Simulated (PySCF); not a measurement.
Several orderings of computed values.

All species are isolated and taken at one optimised geometry, non-relativistic unless stated. Electronic properties by PySCF.

The conformers computed, where there is a choice (atom-mapped SMILES and torsion angles):
- `[CH2:1]=[C:2]1[CH2:3][CH:4]([O:5][CH3:6])[CH2:7]1`: C3–C4–O5–C6 -179°
- `[CH3:1][O:2][CH2:3][c:4]1[cH:5][cH:6][cH:7][n:8][cH:9]1`: C1–O2–C3–C4 -179°, O2–C3–C4–C5 -26°
- `[F:1][CH2:2][C:3]([F:4])([F:5])[C@@:6]1([F:7])[O:8][C@@H:9]1[F:10]`: F1–C2–C3–F4 -74°, C2–C3–C6–F7 53°
- `[F:1][C:2]([F:3])([F:4])[C@H:5]1[O:6][CH2:7][C:8]1([F:9])[F:10]`: F1–C2–C5–O6 -49°
- `[F:1][CH:2]([F:3])[O:4]/[CH:5]=[CH:6]/[C:7]([F:8])([F:9])[F:10]`: F1–C2–O4–C5 175°, C2–O4–C5–C6 6°, C5–C6–C7–F8 120°
- `[F:1][CH2:2][O:3]/[C:4]([F:5])=[CH:6]/[C:7]([F:8])([F:9])[F:10]`: F1–C2–O3–C4 180°, C2–O3–C4–F5 0°, C4–C6–C7–F8 121°
- `[F:1][CH2:2][O:3]/[C:4]([F:5])=[CH:6]\[C:7]([F:8])([F:9])[F:10]`: F1–C2–O3–C4 71°, C2–O3–C4–F5 14°, C4–C6–C7–F8 169°
- `[CH3:1][C@H:2]([SiH3:3])[CH2:4][C:5]#[N:6]`: C1–C2–C4–C5 -64°
- `[SiH3:1]/[CH:2]=[CH:3]/[SiH2:4][SiH:5]1[CH2:6][CH2:7]1`: C2–C3–Si4–Si5 128°, C3–Si4–Si5–C6 -144°

Question: Rank by lowest singlet excitation, lowest first (TDDFT PBE0/def2-SVPD at GFN2-xTB geometries).
A. `C=C1CC(OC)C1`
B. `COCC1=CC=CN=C1`
C. `C(O/C=C/C(F)(F)F)(F)F`
D. `FCC(F)(F)[C@@]1(F)O[C@@H]1F`
E. `FC(F)(F)[C@H]1OCC1(F)F`
F. `FCO/C(F)=C/C(F)(F)F`
G. `CN(C)[SiH3]`

Answer: B (4.88 eV), G (5.40 eV), A (6.39 eV), F (6.82 eV), C (7.20 eV), E (7.38 eV), D (8.58 eV).

Q: Give the two extremes of that set as wavelengths.

A: `COCc1cccnc1`: 254 nm; `FCC(F)(F)[C@@]1(F)O[C@@H]1F`: 145 nm.

Question: Rank by HOMO–LUMO gap, lowest first (PBE0/def2-SVPD at GFN2-xTB geometries).
A. `FCO/C(F)=C\C(F)(F)F`
B. `CN(C)[SiH3]`
C. `FC(F)(F)[C@H]1OCC1(F)F`
D. `C=C1CC(OC)C1`

Answer: B (6.72 eV), D (7.29 eV), A (7.47 eV), C (9.06 eV).

Question: Rank by dipole moment, highest first (PBE0/def2-SVPD at GFN2-xTB geometries).
A. `FCO/C(F)=C/C(F)(F)F`
B. `C1C(OC)CC1=C`
C. `FCO/C(F)=C\C(F)(F)F`
D. `FCC(F)(F)[C@@]1(F)O[C@@H]1F`
E. `CN(C)[SiH3]`
F. `FC(F)O/C=C/C(F)(F)F`
G. `C1([C@@H](C(F)(F)F)OC1)(F)F`

Answer: C (3.03 D), A (2.65 D), D (2.26 D), G (2.07 D), F (1.47 D), B (1.25 D), E (0.80 D).

Question: Rank by electronic spatial extent ⟨r²⟩ about the centre of nuclear charge, lowest first (PBE0/def2-SVPD at GFN2-xTB geometries).
A. `C1(CC(C1)OC)=C`
B. `COCc1cccnc1`
C. `C(C(F)([C@@]1([C@H](O1)F)F)F)F`
D. `FC(F)(F)[C@H]1OCC1(F)F`
E. `FC(F)(/C=C(/OCF)F)F`
F. `C(O/C(F)=C\C(F)(F)F)F`
G. `CN(C)[SiH3]`

Answer: G (457 bohr²), A (913 bohr²), D (1200 bohr²), C (1232 bohr²), B (1442 bohr²), F (1579 bohr²), E (1894 bohr²).

Q: By how much do the two ends of that ranking differ?

A: By 1437 bohr², between `FCO/C(F)=C/C(F)(F)F` and `CN(C)[SiH3]`.

Question: Rank by smallest rotational constant, lowest first (GFN2-xTB).
A. `FCO/C(F)=C/C(F)(F)F`
B. `C[C@H]([SiH3])CC#N`
C. `C=C1CC(OC)C1`
D. `FC(F)(F)[C@H]1OCC1(F)F`
E. `[SiH2]([SiH]1CC1)/C=C/[SiH3]`

Answer: E (0.429 GHz), A (0.526 GHz), D (0.964 GHz), B (1.254 GHz), C (1.363 GHz).

Question: Rank by HOMO energy, lowest first (PBE0/def2-SVPD at GFN2-xTB geometries).
A. `c1ncccc1COC`
B. `FC(F)O/C=C/C(F)(F)F`
C. `C=C1CC(OC)C1`
D. `CN(C)[SiH3]`
E. `FC1(CO[C@@H]1C(F)(F)F)F`
F. `FCC(F)(F)[C@@]1(F)O[C@@H]1F`
G. `FCO/C(F)=C\C(F)(F)F`

Answer: F (-9.35 eV), E (-8.86 eV), B (-8.50 eV), G (-8.03 eV), A (-7.27 eV), C (-7.14 eV), D (-6.33 eV).

Run times: 10 timed runs behind this (inputs of 13 to 19 atoms) took 13 s to 2 min of wall time each (median 1.8 min), on one thread of various AMD EPYC, Arm Neoverse and Intel Xeon processors (where recorded). Some hosts were shared with other jobs, which can slow a run.
